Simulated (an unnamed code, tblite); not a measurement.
Removing an electron: (LiMe)2 ring (C₂H₆Li₂). Charge 0, multiplicity 1. Geometry: PBE0-D4/def2-TZVP. The unnamed code, gas phase; energy differences of separate SCF runs; the oxidised species was run as a doublet alone.

| atom | x (Å) | y (Å) | z (Å) |
| --- | --- | --- | --- |
| Li1 | 0.024 | -0.994 | 0.412 |
| C2 | 1.011 | 0.590 | 1.357 |
| Li3 | 0.012 | 0.985 | -0.435 |
| C4 | -1.005 | -0.591 | -1.360 |
| H5 | 0.757 | 1.614 | 1.683 |
| H6 | 2.102 | 0.613 | 1.217 |
| H7 | 0.876 | 0.016 | 2.292 |
| H8 | -2.088 | -0.624 | -1.161 |
| H9 | -0.927 | -0.001 | -2.290 |
| H10 | -0.762 | -1.608 | -1.715 |

The xTB rows come from tblite.

(1) Estimate orbital energies and vertical ionisation energies at: GFN1-xTB; GFN2-xTB; PBE-D4/def2-TZVP; r2SCAN-D4/def2-TZVP; PBE0-D4/def2-TZVP.

Answers

(1) 
```
              level  −HOMO (eV)  vertical IE (eV)  −LUMO (eV)  HOMO–LUMO gap (eV)
           GFN1-xTB        9.71             12.72        7.13                2.59
           GFN2-xTB        7.76             11.02        4.53                3.23
   PBE-D4/def2-TZVP        4.34              7.43        0.93                3.41
r2SCAN-D4/def2-TZVP        4.53              7.43        0.32                4.21
  PBE0-D4/def2-TZVP        5.57              7.64        0.39                5.17
```

 Raw xTB energy differences between charge states are shifted by several eV; the methods need an empirical correction for them.

Run times (inputs of 10 atoms), wall time on Arm Neoverse V1: r2SCAN-D4/def2-TZVP single point in the unnamed code (2 runs), 1.6 to 2.5 s each on 4 threads. The hosts were shared, and the unnamed code was a development build.
